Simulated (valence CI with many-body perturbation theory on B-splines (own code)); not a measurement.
# No LXXXVIII: input, log and results

Calculated by configuration interaction combined with many-body perturbation theory (CI+MBPT): five valence electrons over a frozen Dirac-Fock core [Ne], radial functions for each j: 6 s, 6 p, 5 d, 3 f, 1 g, with the one-electron correlation potential Σ1 (screened to all orders), the two-electron term Σ2, the three-electron term Σ3, Breit, model QED; selected single and double excitations, second order for the rest, scaled by the run's own slope (own B-spline code, finite nucleus).

Command, and the settings that its task file holds:

```sh
python run_cv.py task.json out
```

```
atom No  Z=102  mass_number=259  rms_radius_fm=5.8989
core [Ne]
valence 3s2 3p3
avg = 1
basis = S
breit = 1
cap = 10000
capref = 1200
cscale = 1
de = 0.0
dress = 0
eps = 2e-08
extrap = 1
h = 0.27
hh = 1
l2 = 3
lcore = 6
maxit = 1
n2 = 5
natural = 1
nlev = 20
nno = [3, 3, 3, 2, 1]
nroot = 26
nsp = [3, 3, 2, 1, 0]
pt2 = 1
qed = 1
rpa = 1
s1 = 1
s2 = 1
s3 = 1
screen = 1
tol = 2e-05
whole = 1
```

It took 22 s on 1 thread of Arm Neoverse N1 (shared host).

Log. The first blocks belong to the next ion, which gives the ionisation energy. Fields: 2J, parity (1 odd), roots, reference size, generating configurations, candidates as configurations/state functions, variational space P, stored matrix elements, Davidson steps; e2 is the range of second-order energies in hartree. The first line gives the box (bohr), its intervals, the orbitals and the steps of their self-consistent field. Window is the range of levels sought, series limit the energy at which the first omitted orbital would enter, core excitation an estimate of the first excitation out of the core, left out the lowest levels not solved, and shifts from estimates the range by which levels moved from their first estimate, all in cm⁻¹.

```
rmax 1.0 intervals 52 orbitals 36 references ['3s2 3p3', '3s2 3p2 3d', '3s 3p4', '3s2 3p 3d2', '3s 3p3 3d'] scf 3 t 1.0
2J=0 par=0 roots 2 ref 24 generators 6 cand 2710/4112 P 721/999 nnz 0 it 0
2J=0 par=0 roots 2 ref 24 generators 7 cand 2459/4107 P 1396/2098 nnz 0 it 1
   second order: generators 8 cand 1784/3008 e2 -0.00001 -0.00000
reference levels 559, estimated 68, window 19659913 1/cm; series limit 68327504, core excitation 125904658
2J=3 par=1 roots 6 ref 66 generators 7 cand 5621/46541 P 932/3582 nnz 1.3e+06 it 1
2J=3 par=1 roots 6 ref 66 generators 13 cand 7027/63428 P 2032/9977 nnz 8.5e+06 it 1
   second order: generators 21 cand 6711/69116 e2 -0.00574 -0.00056
2J=3 par=0 roots 7 ref 71 generators 7 cand 5378/44529 P 900/3593 nnz 1.4e+06 it 1
2J=3 par=0 roots 7 ref 71 generators 13 cand 6777/64252 P 2027/9997 nnz 8.4e+06 it 1
   second order: generators 23 cand 7678/81113 e2 -0.00313 -0.00096
2J=5 par=0 roots 7 ref 74 generators 6 cand 5158/49117 P 871/3593 nnz 1.5e+06 it 1
2J=5 par=0 roots 7 ref 74 generators 12 cand 6841/76927 P 1931/9974 nnz 8.4e+06 it 1
   second order: generators 22 cand 6848/84354 e2 -0.00394 -0.00176
2J=5 par=1 roots 5 ref 65 generators 6 cand 5693/55178 P 843/3580 nnz 1.4e+06 it 1
2J=5 par=1 roots 5 ref 65 generators 9 cand 6335/71299 P 1846/9986 nnz 8.7e+06 it 1
   second order: generators 21 cand 7647/88395 e2 -0.00595 -0.00199
2J=1 par=1 roots 5 ref 41 generators 6 cand 5082/25836 P 1181/3554 nnz 1.2e+06 it 1
2J=1 par=1 roots 5 ref 41 generators 12 cand 6129/34689 P 2667/10000 nnz 7.5e+06 it 1
   second order: generators 20 cand 6849/47011 e2 -0.00143 -0.00030
2J=1 par=0 roots 5 ref 44 generators 6 cand 5087/25845 P 1179/3556 nnz 1.2e+06 it 1
2J=1 par=0 roots 5 ref 44 generators 10 cand 5883/33963 P 2700/9990 nnz 7.7e+06 it 1
   second order: generators 22 cand 6548/41864 e2 -0.00065 -0.00024
2J=7 par=0 roots 4 ref 54 generators 4 cand 4229/45364 P 740/3563 nnz 1.6e+06 it 1
2J=7 par=0 roots 4 ref 54 generators 8 cand 5938/70859 P 1627/9996 nnz 9.7e+06 it 1
   second order: generators 16 cand 6801/80915 e2 -0.00353 -0.00184
2J=7 par=1 roots 2 ref 51 generators 4 cand 4199/45388 P 812/3565 nnz 1.5e+06 it 1
2J=7 par=1 roots 2 ref 51 generators 6 cand 5072/54571 P 1584/9983 nnz 1.1e+07 it 1
   second order: generators 11 cand 6113/74182 e2 -0.00217 -0.00103
2J=9 par=0 roots 2 ref 34 generators 3 cand 2997/29756 P 865/3529 nnz 1.5e+06 it 1
2J=9 par=0 roots 2 ref 34 generators 4 cand 3638/43826 P 1793/9996 nnz 1e+07 it 1
   second order: generators 13 cand 5669/59609 e2 -0.00079 -0.00071
left out: unestimated 28543086, estimated 22193368, shifts from estimates -1036 to 2457
operators 0.8
```

The Davidson iterations stopped at their limit. The settings are bad on purpose, so the numbers may not be properties of the ion.

No measured spectrum was set against this ion. As an estimate, large intervals hold to a few tenths of a per cent, small ones and those within an open d or f shell to about a per cent. Among the levels kept, up to 860 cm⁻¹ of a level comes from second order outside the variational space, and about a tenth of that is noise between levels of different J, which matters for small intervals.

* Valence energy: -2740.875 hartree
* Ionisation energy: 12979 eV (NIST: 12980 ± 250 eV (theoretical))
* Reference configurations for the orbitals: 3s2 3p3, 3s2 3p2 3d, 3s 3p4, 3s2 3p 3d2, 3s 3p3 3d
* Radial orbitals: 36
* Box radius: 0.9578 bohr
* Largest variational space: 10000
* Lowest levels: (3s^2 3p1/2^2 3p3/2) J=3/2 0.00, (3s^2 3p1/2^2 3d3/2) J=3/2 2817.3, (3s^2 3p1/2^2 3d5/2) J=5/2 5859.6, (3s^2 3p1/2 3p3/2^2) J=3/2 14142, (3s^2 3p1/2 3p3/2^2) J=5/2 14267, (3s^2 3p1/2 3p3/2^2) J=1/2 14460, (3s 3p1/2^2 3p3/2^2) J=5/2 16566, (3s^2 3p1/2 3p3/2 3d3/2) J=3/2 [a] 16809, (3s^2 3p1/2 3p3/2 3d3/2) J=5/2 [a] 16904, (3s 3p1/2^2 3p3/2^2) J=1/2 16904, (3s^2 3p1/2 3p3/2 3d3/2) J=1/2 [a] 16969, (3s^2 3p1/2 3p3/2 3d3/2) J=3/2 [b] 16992, (3s^2 3p1/2 3p3/2 3d3/2) J=7/2 17038, (3s^2 3p1/2 3p3/2 3d3/2) J=5/2 [b] 17451 × 10³ cm⁻¹

Levels are named by their leading jj configuration (3d3/2^4 stands for four electrons in 3d with j = 3/2), which in mixed levels can hold well under half, so a name can repeat and another be missing. Letters in brackets count levels of one name in rising energy.
